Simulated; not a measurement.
Relaxation of silene (intended: SMILES C=[SiH2]; every atom displaced at random, sigma 0.30 A). Method: PBE/def2-TZVP, restricted.

Input:
```yaml
crystal:
  periodic: [false, false, false]
  atoms:
    - { symbol: C, position_ang: [-1.0164, -0.368, -0.3416] }
    - { symbol: Si, position_ang: [0.8284, 0.4401, 0.1021] }
    - { symbol: H, position_ang: [-0.9251, 0.7907, -0.3127] }
    - { symbol: H, position_ang: [-2.3824, -0.7976, 0.2021] }
    - { symbol: H, position_ang: [1.7489, -0.9226, 0.4406] }
    - { symbol: H, position_ang: [1.7466, 0.8574, -0.0905] }
basis:
  gaussian: { orbitals: def2-TZVP }
hamiltonian:
  xc: pbe
magnetization:
  spin_polarized: false
relax:
  f_tol: 0.004
  max_steps: 150
  escape_saddle: false
```

Output:

```
[...]
integrals: 0.02 GiB planned
608 factors; their error is unknown
mean field: 0.18 GiB planned
mean field evaluation 1: about -8951.6393 eV, gradient 6.3e1 eV
mean field evaluation 2: about -8892.5401 eV, gradient 1.1e2 eV
mean field evaluation 4: about -8961.1791 eV, gradient 2.1e1 eV
mean field evaluation 8: about -8963.0775 eV, gradient 3.5e-1 eV
mean field evaluation 16: about -8963.0669 eV, gradient 3.8e-4 eV
mean field -8963.06693951 eV, -329.3866346419 hartree, gradient 2.5e-5 eV, S^2 0.000000; 0 other end points of the search recorded, 0 dependent functions left out
the calculation of the forces begins
reference -8963.06697714 eV, -329.3866360247 hartree; 12, 12 occupied and 80, 80 virtual orbitals, 608 factors
relax step   1: F+E_penalty+E_count = -8963.06693951 eV  Δ(F+E_penalty+E_count) = +0.000e0 eV  max|allowed force component| = 2.250e1 eV/Å  Δτ_max = 0.0000 Å  (31 SCF iters, accepted)
these checks for a lower state are left out or cut short: starts, cluster_reference, orbital_swaps, neighbouring_geometries, increment
integrals: 0.02 GiB planned
608 factors; their error is unknown
mean field: 0.18 GiB planned
mean field -8968.66890768 eV, -329.5925031752 hartree, gradient 1.0e-5 eV, S^2 0.000000; 0 other end points of the search recorded, 0 dependent functions left out
the calculation of the forces begins
reference -8968.66894379 eV, -329.5925045021 hartree; 12, 12 occupied and 80, 80 virtual orbitals, 608 factors
relax step   2: F+E_penalty+E_count = -8968.66890768 eV  Δ(F+E_penalty+E_count) = -5.602e0 eV  max|allowed force component| = 9.051e0 eV/Å  Δτ_max = 0.1946 Å  (35 SCF iters, accepted)
these checks for a lower state are left out or cut short: starts, cluster_reference, orbital_swaps, neighbouring_geometries, increment
integrals: 0.02 GiB planned
608 factors; their error is unknown
mean field: 0.18 GiB planned
mean field evaluation 32: about -8971.4422 eV, gradient 5.7e-3 eV
mean field -8971.42662877 eV, -329.6938475560 hartree, gradient 7.5e-6 eV, S^2 0.000000; 0 other end points of the search recorded, 0 dependent functions left out
the calculation of the forces begins
reference -8971.42666435 eV, -329.6938488636 hartree; 12, 12 occupied and 80, 80 virtual orbitals, 608 factors
relax step   3: F+E_penalty+E_count = -8971.42662877 eV  Δ(F+E_penalty+E_count) = -2.758e0 eV  max|allowed force component| = 3.068e0 eV/Å  Δτ_max = 0.1944 Å  (35 SCF iters, accepted)
these checks for a lower state are left out or cut short: starts, cluster_reference, orbital_swaps, neighbouring_geometries, increment
integrals: 0.02 GiB planned
608 factors; their error is unknown
mean field: 0.19 GiB planned
mean field -8972.50592674 eV, -329.7335110246 hartree, gradient 6.5e-6 eV, S^2 0.000000; 0 other end points of the search recorded, 0 dependent functions left out
the calculation of the forces begins
reference -8972.50596264 eV, -329.7335123439 hartree; 12, 12 occupied and 80, 80 virtual orbitals, 608 factors
relax step   4: F+E_penalty+E_count = -8972.50592674 eV  Δ(F+E_penalty+E_count) = -1.079e0 eV  max|allowed force component| = 1.333e0 eV/Å  Δτ_max = 0.2000 Å  (35 SCF iters, accepted)
these checks for a lower state are left out or cut short: starts, cluster_reference, orbital_swaps, neighbouring_geometries, increment
integrals: 0.02 GiB planned
608 factors; their error is unknown
mean field: 0.19 GiB planned
mean field -8972.93114074 eV, -329.7491373512 hartree, gradient 5.5e-6 eV, S^2 0.000000; 0 other end points of the search recorded, 0 dependent functions left out
the calculation of the forces begins
reference -8972.93117658 eV, -329.7491386682 hartree; 12, 12 occupied and 80, 80 virtual orbitals, 608 factors
relax step   5: F+E_penalty+E_count = -8972.93114074 eV  Δ(F+E_penalty+E_count) = -4.252e-1 eV  max|allowed force component| = 3.749e-1 eV/Å  Δτ_max = 0.2000 Å  (34 SCF iters, accepted)
these checks for a lower state are left out or cut short: starts, cluster_reference, orbital_swaps, neighbouring_geometries, increment
integrals: 0.02 GiB planned
608 factors; their error is unknown
mean field: 0.19 GiB planned
mean field -8973.00081593 eV, -329.7516978671 hartree, gradient 7.1e-6 eV, S^2 0.000000; 0 other end points of the search recorded, 0 dependent functions left out
the calculation of the forces begins
reference -8973.00085178 eV, -329.7516991844 hartree; 12, 12 occupied and 80, 80 virtual orbitals, 608 factors
relax step   6: F+E_penalty+E_count = -8973.00081593 eV  Δ(F+E_penalty+E_count) = -6.968e-2 eV  max|allowed force component| = 1.060e-1 eV/Å  Δτ_max = 0.1671 Å  (29 SCF iters, accepted)
these checks for a lower state are left out or cut short: starts, cluster_reference, orbital_swaps, neighbouring_geometries, increment
integrals: 0.02 GiB planned
608 factors; their error is unknown
mean field: 0.19 GiB planned
mean field evaluation 64: about -8973.0063 eV, gradient 6.0e-5 eV
mean field -8973.00632828 eV, -329.7519004423 hartree, gradient 4.9e-6 eV, S^2 0.000000; 0 other end points of the search recorded, 0 dependent functions left out
the calculation of the forces begins
reference -8973.00636401 eV, -329.7519017553 hartree; 12, 12 occupied and 80, 80 virtual orbitals, 608 factors
relax step   7: F+E_penalty+E_count = -8973.00632828 eV  Δ(F+E_penalty+E_count) = -5.512e-3 eV  max|allowed force component| = 4.103e-2 eV/Å  Δτ_max = 0.0434 Å  (28 SCF iters, accepted)
these checks for a lower state are left out or cut short: starts, cluster_reference, orbital_swaps, neighbouring_geometries, increment
integrals: 0.02 GiB planned
608 factors; their error is unknown
mean field: 0.19 GiB planned
mean field -8973.00637096 eV, -329.7519020105 hartree, gradient 5.0e-6 eV, S^2 0.000000; 0 other end points of the search recorded, 0 dependent functions left out
the calculation of the forces begins
reference -8973.00640670 eV, -329.7519033239 hartree; 12, 12 occupied and 80, 80 virtual orbitals, 608 factors
relax step   8: F+E_penalty+E_count = -8973.00637096 eV  Δ(F+E_penalty+E_count) = -4.267e-5 eV  max|allowed force component| = 5.666e-3 eV/Å  Δτ_max = 0.0025 Å  (31 SCF iters, accepted)
these checks for a lower state are left out or cut short: starts, cluster_reference, orbital_swaps, neighbouring_geometries, increment
integrals: 0.02 GiB planned
608 factors; their error is unknown
mean field: 0.19 GiB planned
mean field -8973.00637172 eV, -329.7519020385 hartree, gradient 7.6e-5 eV, S^2 0.000000; 0 other end points of the search recorded, 0 dependent functions left out
the calculation of the forces begins
reference -8973.00640746 eV, -329.7519033518 hartree; 12, 12 occupied and 80, 80 virtual orbitals, 608 factors
relax step   9: F+E_penalty+E_count = -8973.00637172 eV  Δ(F+E_penalty+E_count) = -7.600e-7 eV  max|allowed force component| = 4.372e-4 eV/Å  Δτ_max = 0.0004 Å  (18 SCF iters, accepted)
integrals: 0.02 GiB planned
608 factors; their error is unknown
mean field: 0.19 GiB planned
mean field evaluation 96: about -8973.0064 eV, gradient 8.6e-6 eV
mean field -8973.00637172 eV, -329.7519020385 hartree, gradient 7.6e-5 eV, S^2 0.000000; 1 other end points of the search recorded, 0 dependent functions left out
the calculation of the forces begins
reference -8973.00640746 eV, -329.7519033518 hartree; 12, 12 occupied and 80, 80 virtual orbitals, 608 factors
Total energy: -8973.00640746 eV, -329.7519033518 hartree
Atom 0 at    -0.922862     0.022398    -0.110824 Å, force     0.000218    -0.000009    -0.000011 eV/Å
Atom 1 at     0.777332    -0.018874     0.093390 Å, force     0.000290     0.000320    -0.000213 eV/Å
Atom 2 at    -1.440422     0.905219    -0.488320 Å, force    -0.000418     0.000299     0.000140 eV/Å
Atom 3 at    -1.556701    -0.832446     0.128401 Å, force    -0.000437    -0.000306    -0.000168 eV/Å
Atom 4 at     1.492460    -1.217777     0.607053 Å, force     0.000218    -0.000413     0.000421 eV/Å
Atom 5 at     1.650193     1.141480    -0.229700 Å, force     0.000129     0.000109    -0.000168 eV/Å
Dipole moment:     0.126587    -0.003079     0.015217 e Å
```

Vibrations at the relaxed geometry, end of the output:

```
mean field -8973.00637325 eV, -329.7519020948 hartree, gradient 1.2e-6 eV, S^2 0.000000; 0 other end points of the search recorded, 0 dependent functions left out
the calculation of the forces begins
reference -8973.00640806 eV, -329.7519033739 hartree; 12, 12 occupied and 80, 80 virtual orbitals, 608 factors
Total energy: -8973.00641267 eV, -329.7519035433 hartree
Atom 0 at    -0.922862     0.022398    -0.110824 Å, force     0.000144     0.000037     0.000018 eV/Å
Atom 1 at     0.777332    -0.018874     0.093390 Å, force     0.000311     0.000313    -0.000222 eV/Å
Atom 2 at    -1.440422     0.905219    -0.488320 Å, force    -0.000405     0.000283     0.000129 eV/Å
Atom 3 at    -1.556701    -0.832446     0.128401 Å, force    -0.000423    -0.000332    -0.000180 eV/Å
Atom 4 at     1.492460    -1.217777     0.607053 Å, force     0.000223    -0.000400     0.000416 eV/Å
Atom 5 at     1.650193     1.141480    -0.229700 Å, force     0.000150     0.000098    -0.000162 eV/Å
Dipole moment:     0.126584    -0.003079     0.015216 e Å
Vibrations: 423.60 459.89 708.82 736.21 802.62 903.37 968.70 1340.46 2199.45 2225.07 3086.67 3177.36 cm⁻¹, zero-point energy 1.055864 eV
```

Outcome: the intended bonds are there; minimum. Bonds are judged by distance (1.2 times the sum of covalent radii, 1.32 for bridging hydrogen, 1.5 where pieces are held stiffly; atoms across a flat four-ring of two O, N, S or halogen bridges, and doubly bridged s-block atoms, are not joined).
